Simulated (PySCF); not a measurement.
PySCF input for C2H7NOSi2, SMILES N[Si@]1(O)C=C[SiH2]1, PBE0/def2-TZVP. Geometry optimised at B3LYP-D3(BJ)/def2-SVP. The structure was generated by enumeration; whether it is a known compound was not checked. The values are those of a single conformer.

```python
import numpy as np
from pyscf import gto, scf, dft, lo
from pyscf.data import radii
from pyscf.prop.polarizability import rks as pol

mol = gto.M(
    atom='''
    N     1.50935318    1.52426369   -0.49701837
    Si    0.67402289    0.12532888    0.03299810
    O     1.82054313   -0.67527142    0.95323876
    C    -0.23022148   -1.02631553   -1.17505234
    C    -1.53822395   -0.92503823   -0.81815201
    Si   -1.60008218    0.30474532    0.63085952
    H     1.04083305    2.35021796   -0.84799183
    H     2.50758722    1.52016913   -0.67749152
    H     1.63782658   -1.60831803    1.11445635
    H     0.11117493   -1.66452885   -2.00310821
    H    -2.34190972   -1.47346524   -1.32828248
    H    -2.37869835    1.55293462    0.34823117
    H    -2.13112812   -0.25760008    1.91262451
    ''',
    basis='def2-TZVP',
    charge=0,
    spin=0,
    max_memory=1600,
    verbose=4,
)
mf = dft.RKS(mol, xc='pbe0').density_fit(auxbasis='def2-universal-jkfit')
mf.grids.level = 3
mf.conv_tol = 1e-10
mf.max_cycle = 100
mf.kernel()
mf.analyze()

# [left out here: the lines that compute and print the populations, bond orders and multipoles]
```

Output:

```
PySCF version 2.14.0

[INPUT] verbose = 4
[INPUT] num. atoms = 13
[INPUT] num. electrons = 62
[INPUT] charge = 0
[INPUT] spin (= nelec alpha-beta = 2S) = 0
[INPUT] symmetry False subgroup None
[INPUT] Mole.unit = angstrom
[INPUT] Symbol           X                Y                Z      unit          X                Y                Z       unit  Magmom
[INPUT]  1 N      1.509353180000   1.524263690000  -0.497018370000 AA    2.852264135441   2.880440915719  -0.939228598178 Bohr   0.0
[INPUT]  2 Si     0.674022890000   0.125328880000   0.032998100000 AA    1.273718663788   0.236837258698   0.062357371631 Bohr   0.0
[INPUT]  3 O      1.820543130000  -0.675271420000   0.953238760000 AA    3.440327913658  -1.276078043546   1.801360187720 Bohr   0.0
[INPUT]  4 C     -0.230221480000  -1.026315530000  -1.175052340000 AA   -0.435055545192  -1.939455269088  -2.220527104629 Bohr   0.0
[INPUT]  5 C     -1.538223950000  -0.925038230000  -0.818152010000 AA   -2.906821983747  -1.748068909452  -1.546083227162 Bohr   0.0
[INPUT]  6 Si    -1.600082180000   0.304745320000   0.630859520000 AA   -3.023717096997   0.575885192543   1.192151715875 Bohr   0.0
[INPUT]  7 H      1.040833050000   2.350217960000  -0.847991830000 AA    1.966889405896   4.441268277434  -1.602472314569 Bohr   0.0
[INPUT]  8 H      2.507587220000   1.520169130000  -0.677491520000 AA    4.738653079259   2.872703318718  -1.280273424515 Bohr   0.0
[INPUT]  9 H      1.637826580000  -1.608318030000   1.114456350000 AA    3.095043675733  -3.039280597900   2.106017279282 Bohr   0.0
[INPUT] 10 H      0.111174930000  -1.664528850000  -2.003108210000 AA    0.210090169618  -3.145503652937  -3.785325914768 Bohr   0.0
[INPUT] 11 H     -2.341909720000  -1.473465240000  -1.328282480000 AA   -4.425567979257  -2.784445757667  -2.510090103258 Bohr   0.0
[INPUT] 12 H     -2.378698350000   1.552934620000   0.348231170000 AA   -4.495088414455   2.934621121156   0.658061539337 Bohr   0.0
[INPUT] 13 H     -2.131128120000  -0.257600080000   1.912624510000 AA   -4.027248483159  -0.486793600866   3.614336503030 Bohr   0.0

nuclear repulsion = 357.057614382824
number of shells = 98
number of NR pGTOs = 366
number of NR cGTOs = 240
basis = def2-TZVP
ecp = {}


******** <class 'pyscf.df.df_jk.DFRKS'> ********
method = DFRKS
initial guess = minao
damping factor = 0
level_shift factor = 0
DIIS = <class 'pyscf.scf.diis.CDIIS'>
diis_start_cycle = 1
diis_space = 8
diis_damp = 0
SCF conv_tol = 1e-10
SCF conv_tol_grad = None
SCF max_cycles = 100
direct_scf = False
XC library pyscf.dft.libxc version 7.1.2
    S. Lehtola, C. Steigemann, M. J. T. Oliveira, and M. A. L. Marques,  SoftwareX 7, 1–5 (2018)
XC functionals = pbe0
    C. Adamo and V. Barone,  J. Chem. Phys. 110, 6158 (1999)
    M. Ernzerhof and G. E. Scuseria,  J. Chem. Phys. 110, 5029 (1999)
radial grids:
    Treutler-Ahlrichs [JCP 102, 346 (1995); DOI:10.1063/1.469408] (M4) radial grids

becke partition: Becke, JCP 88, 2547 (1988); DOI:10.1063/1.454033
pruning grids: <function nwchem_prune>
grids dens level: 3
symmetrized grids: False
atomic radii adjust function: <function treutler_atomic_radii_adjust>
small_rho_cutoff = 0
Set gradient conv threshold to 1e-05
Initial guess from minao.
tot grids = 163240
******** <class 'pyscf.df.df.DF'> ********
auxbasis = def2-universal-jkfit
init E= -789.50680300271
  HOMO = -0.283128549842858  LUMO = -0.103479444456241  gap/eV = 4.88850
cycle= 1 E= -788.922607338716  delta_E= 0.584  |g|= 0.832  |ddm|= 2.81
  HOMO = -0.165688233072235  LUMO = 0.0159057733527028  gap/eV = 4.94142
cycle= 2 E= -788.735249436347  delta_E= 0.187  |g|= 1.28  |ddm|= 1.73
  HOMO = -0.246363082064439  LUMO = -0.0157101788182494  gap/eV = 6.27639
cycle= 3 E= -789.051252536328  delta_E= -0.316  |g|= 0.131  |ddm|= 1.24
  HOMO = -0.257144025166689  LUMO = -0.0312048584884551  gap/eV = 6.14812
cycle= 4 E= -789.054292439194  delta_E= -0.00304  |g|= 0.0579  |ddm|= 0.134
  HOMO = -0.253784425629492  LUMO = -0.024819288614345  gap/eV = 6.23046
cycle= 5 E= -789.055076970481  delta_E= -0.000785  |g|= 0.00995  |ddm|= 0.0486
  HOMO = -0.253437901312408  LUMO = -0.0247798190220019  gap/eV = 6.22210
cycle= 6 E= -789.055097788895  delta_E= -2.08e-05  |g|= 0.00418  |ddm|= 0.0104
  HOMO = -0.253647362262727  LUMO = -0.0249668195769546  gap/eV = 6.22271
cycle= 7 E= -789.05510149708  delta_E= -3.71e-06  |g|= 0.00142  |ddm|= 0.00383
  HOMO = -0.253635700499455  LUMO = -0.0249158466699178  gap/eV = 6.22378
cycle= 8 E= -789.055102041835  delta_E= -5.45e-07  |g|= 0.000406  |ddm|= 0.00153
  HOMO = -0.253630898461775  LUMO = -0.024883883218942  gap/eV = 6.22452
cycle= 9 E= -789.055102079236  delta_E= -3.74e-08  |g|= 0.000132  |ddm|= 0.000397
  HOMO = -0.253626527545596  LUMO = -0.024896113053144  gap/eV = 6.22407
cycle= 10 E= -789.055102083241  delta_E= -4.01e-09  |g|= 3.38e-05  |ddm|= 0.000128
  HOMO = -0.25362908012546  LUMO = -0.0248957522888302  gap/eV = 6.22415
[...]
pop of  2 O 4py           0.00060
pop of  2 O 4pz           0.00071
pop of  2 O 3dxy          0.00281
pop of  2 O 3dyz          0.00093
pop of  2 O 3dz^2         0.00225
pop of  2 O 3dxz          0.00310
pop of  2 O 3dx2-y2       0.00298
pop of  2 O 4dxy          0.00031
pop of  2 O 4dyz          0.00013
pop of  2 O 4dz^2         0.00028
pop of  2 O 4dxz          0.00041
pop of  2 O 4dx2-y2       0.00019
pop of  2 O 4f-3          0.00026
pop of  2 O 4f-2          0.00015
pop of  2 O 4f-1          0.00024
pop of  2 O 4f+0          0.00011
pop of  2 O 4f+1          0.00008
pop of  2 O 4f+2          0.00016
pop of  2 O 4f+3          0.00009
pop of  3 C 1s            1.99991
pop of  3 C 2s            1.11258
pop of  3 C 3s            0.00359
pop of  3 C 4s            0.00246
pop of  3 C 5s            0.00033
pop of  3 C 2px           1.12424
pop of  3 C 2py           1.03951
pop of  3 C 2pz           1.06717
pop of  3 C 3px           0.00312
pop of  3 C 3py           0.00321
pop of  3 C 3pz           0.00316
pop of  3 C 4px           0.00135
pop of  3 C 4py           0.00094
pop of  3 C 4pz           0.00075
pop of  3 C 3dxy          0.00120
pop of  3 C 3dyz          0.00240
pop of  3 C 3dz^2         0.00104
pop of  3 C 3dxz          0.00157
pop of  3 C 3dx2-y2       0.00128
pop of  3 C 4dxy          0.00021
pop of  3 C 4dyz          0.00041
pop of  3 C 4dz^2         0.00028
pop of  3 C 4dxz          0.00025
pop of  3 C 4dx2-y2       0.00031
pop of  3 C 4f-3          0.00010
pop of  3 C 4f-2          0.00055
pop of  3 C 4f-1          0.00054
pop of  3 C 4f+0          0.00028
pop of  3 C 4f+1          0.00024
pop of  3 C 4f+2          0.00028
pop of  3 C 4f+3          0.00034
pop of  4 C 1s            1.99991
pop of  4 C 2s            1.08475
pop of  4 C 3s            0.00276
pop of  4 C 4s            0.00145
pop of  4 C 5s            0.00015
pop of  4 C 2px           1.08593
pop of  4 C 2py           1.03334
pop of  4 C 2pz           1.07551
pop of  4 C 3px           0.00275
pop of  4 C 3py           0.00305
pop of  4 C 3pz           0.00294
pop of  4 C 4px           0.00092
pop of  4 C 4py           0.00044
pop of  4 C 4pz           0.00055
pop of  4 C 3dxy          0.00122
pop of  4 C 3dyz          0.00212
pop of  4 C 3dz^2         0.00051
pop of  4 C 3dxz          0.00109
pop of  4 C 3dx2-y2       0.00155
pop of  4 C 4dxy          0.00023
pop of  4 C 4dyz          0.00035
pop of  4 C 4dz^2         0.00021
pop of  4 C 4dxz          0.00031
pop of  4 C 4dx2-y2       0.00018
pop of  4 C 4f-3          0.00031
pop of  4 C 4f-2          0.00042
pop of  4 C 4f-1          0.00037
pop of  4 C 4f+0          0.00027
pop of  4 C 4f+1          0.00013
pop of  4 C 4f+2          0.00043
pop of  4 C 4f+3          0.00028
pop of  5 Si 1s           1.99999
pop of  5 Si 2s           1.99972
pop of  5 Si 3s           1.13027
pop of  5 Si 4s           0.00290
pop of  5 Si 5s           0.00026
pop of  5 Si 2px          1.99988
pop of  5 Si 2py          1.99988
pop of  5 Si 2pz          1.99988
pop of  5 Si 3px          0.96053
pop of  5 Si 3py          0.79918
pop of  5 Si 3pz          0.77930
pop of  5 Si 4px          0.00535
pop of  5 Si 4py          0.00635
pop of  5 Si 4pz          0.00649
pop of  5 Si 5px          0.00039
pop of  5 Si 5py          0.00046
pop of  5 Si 5pz          0.00051
pop of  5 Si 6px          0.00001
pop of  5 Si 6py          0.00004
pop of  5 Si 6pz          0.00005
pop of  5 Si 3dxy         0.00391
pop of  5 Si 3dyz         0.00718
pop of  5 Si 3dz^2        0.00927
pop of  5 Si 3dxz         0.00238
pop of  5 Si 3dx2-y2      0.00935
pop of  5 Si 4dxy         0.00194
pop of  5 Si 4dyz         0.00122
pop of  5 Si 4dz^2        0.00153
pop of  5 Si 4dxz         0.00120
pop of  5 Si 4dx2-y2      0.00060
pop of  5 Si 4f-3         0.00020
pop of  5 Si 4f-2         0.00024
pop of  5 Si 4f-1         0.00057
pop of  5 Si 4f+0         0.00032
pop of  5 Si 4f+1         0.00082
pop of  5 Si 4f+2         0.00027
pop of  5 Si 4f+3         0.00100
pop of  6 H 1s            0.74216
pop of  6 H 2s            0.00535
pop of  6 H 3s            0.00389
pop of  6 H 2px           0.00021
pop of  6 H 2py           0.00075
pop of  6 H 2pz           0.00140
pop of  7 H 1s            0.74215
pop of  7 H 2s            0.00592
pop of  7 H 3s            0.00395
pop of  7 H 2px           0.00065
pop of  7 H 2py           0.00034
pop of  7 H 2pz           0.00135
pop of  8 H 1s            0.63106
pop of  8 H 2s            0.00708
pop of  8 H 3s            0.00580
pop of  8 H 2px           0.00147
pop of  8 H 2py           0.00081
pop of  8 H 2pz           0.00151
pop of  9 H 1s            0.87419
pop of  9 H 2s            0.00470
pop of  9 H 3s            0.00244
pop of  9 H 2px           0.00015
pop of  9 H 2py           0.00035
pop of  9 H 2pz           0.00052
pop of  10 H 1s           0.87141
pop of  10 H 2s           0.00475
pop of  10 H 3s           0.00250
pop of  10 H 2px          0.00046
pop of  10 H 2py          0.00029
pop of  10 H 2pz          0.00027
pop of  11 H 1s           1.07947
pop of  11 H 2s           0.00302
pop of  11 H 3s           0.00076
pop of  11 H 2px          0.00095
pop of  11 H 2py          0.00226
pop of  11 H 2pz          0.00019
pop of  12 H 1s           1.07708
pop of  12 H 2s           0.00309
pop of  12 H 3s           0.00071
pop of  12 H 2px          0.00045
pop of  12 H 2py          0.00056
pop of  12 H 2pz          0.00240
 [note: PySCF takes these on meta-Lowdin orbitals]
 ** Mulliken atomic charges  **
charge of    0N =     -0.74155
charge of    1Si =      0.99188
charge of    2O =     -0.75006
charge of    3C =     -0.37360
charge of    4C =     -0.30442
charge of    5Si =      0.26657
charge of    6H =      0.24624
charge of    7H =      0.24566
charge of    8H =      0.35227
charge of    9H =      0.11765
charge of   10H =      0.12031
charge of   11H =     -0.08665
charge of   12H =     -0.08430
Dipole moment(X, Y, Z, Debye):  0.17115, -0.45998, -1.26878
Mulliken charges [-0.635   0.6096 -0.5321 -0.2868 -0.1781  0.0262  0.2426  0.2431  0.3197
  0.1153  0.1201 -0.0237 -0.0211] spin [0. 0. 0. 0. 0. 0. 0. 0. 0. 0. 0. 0. 0.]
lowdin charges [-0.2381 -0.0084 -0.1218 -0.2475 -0.2672  0.2055  0.1601  0.1614  0.1787
  0.1216  0.1231 -0.0337 -0.0334] spin [0. 0. 0. 0. 0. 0. 0. 0. 0. 0. 0. 0. 0.]
meta_lowdin charges [-0.7416  0.9919 -0.7501 -0.3736 -0.3044  0.2666  0.2462  0.2457  0.3523
  0.1177  0.1203 -0.0867 -0.0843] spin [0. 0. 0. 0. 0. 0. 0. 0. 0. 0. 0. 0. 0.]
IAO charges [-0.8676  1.1404 -0.7967 -0.456  -0.3833  0.3671  0.28    0.2789  0.3704
  0.1459  0.1485 -0.1153 -0.1125] spin [0. 0. 0. 0. 0. 0. 0. 0. 0. 0. 0. 0. 0.]
bond order N1-Si2: Mayer 1.191, Wiberg (Lowdin) 1.539
bond order Si2-O3: Mayer 1.170, Wiberg (Lowdin) 1.619
bond order Si2-C4: Mayer 0.883, Wiberg (Lowdin) 1.039
bond order Si2-C5: Mayer 0.078, Wiberg (Lowdin) 0.396
bond order C4-C5: Mayer 1.810, Wiberg (Lowdin) 2.045
bond order Si2-Si6: Mayer 0.909, Wiberg (Lowdin) 0.961
bond order C4-Si6: Mayer 0.091, Wiberg (Lowdin) 0.386
bond order C5-Si6: Mayer 0.954, Wiberg (Lowdin) 1.121
bond order N1-H7: Mayer 0.914, Wiberg (Lowdin) 0.956
bond order N1-H8: Mayer 0.906, Wiberg (Lowdin) 0.950
bond order Si2-H9: Mayer 0.030, Wiberg (Lowdin) 0.105
bond order O3-H9: Mayer 0.877, Wiberg (Lowdin) 1.021
bond order C4-H10: Mayer 0.928, Wiberg (Lowdin) 0.869
bond order C5-H10: Mayer -0.001, Wiberg (Lowdin) 0.106
bond order C4-H11: Mayer 0.004, Wiberg (Lowdin) 0.105
bond order C5-H11: Mayer 0.927, Wiberg (Lowdin) 0.869
bond order Si6-H12: Mayer 0.930, Wiberg (Lowdin) 0.938
bond order Si6-H13: Mayer 0.935, Wiberg (Lowdin) 0.940
dipole / D [ 0.1712 -0.46   -1.2688] traceless quadrupole (Buckingham) / D A [[-3.1539  1.2691 -2.7441]
 [ 1.2691  6.5672 -3.3238]
 [-2.7441 -3.3238 -3.4133]]
ESP charges [-1.1229  0.8542 -0.653  -0.4677 -0.102  -0.0362  0.4139  0.4495  0.3963
  0.1854  0.1332 -0.0137 -0.037 ]
Isotropic polarizability 84.487591022
Polarizability anisotropy 22.7730071722
 [note: both in bohr^3. PySCF takes this anisotropy from the diagonal elements alone, so it depends on the axes; the off-diagonal elements (xy 0.91, xz -6.91, yz 6.28) make the rotationally invariant anisotropy larger]
```

The run converged.
